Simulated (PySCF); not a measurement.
**Po: excitation energy**

Po [Xe] 4f14 5d10 6s2 6p4 (3P) → Po [Xe] 4f14 5d10 6s1 6p4 7s1 (5P), as a difference of total energies. All numbers are calculated (PySCF 2.14, scalar relativity through the core potential, in aug-cc-pVTZ-PP with ECP60MDF). Correlated levels: valence: 5s2 5p6 5d10 frozen. The calculations carry no spin-orbit coupling.

```csv
method,excitation energy (eV)
UHF,15.504
MP2 (valence),15.439
SCS-MP2 (valence),15.540
CCSD (valence),14.842
CCSD(T) (valence),14.249
```

**Question.** How much does correlation contribute at CCSD(T) (valence)?

**Answer.** 14.249 − (15.504) = -1.255 eV, measured against UHF.

Spin-orbit coupling is strong in these open shells (close to jj coupling). The scalar numbers leave it out and a first-order estimate fails, so it can dominate the gap to the real levels.

The upper state lies above the first ionisation limit, where it may autoionise and the basis confines it. A Rydberg-like electron needs more diffuse functions than a valence basis has.

The promoted electron is Rydberg-like, and one or two diffuse shells describe it only roughly, which tends to raise the upper state.

The coupled-cluster amplitudes are large for the upper state (T1 above 0.03 or a double amplitude above 0.15), so a single reference is strained.
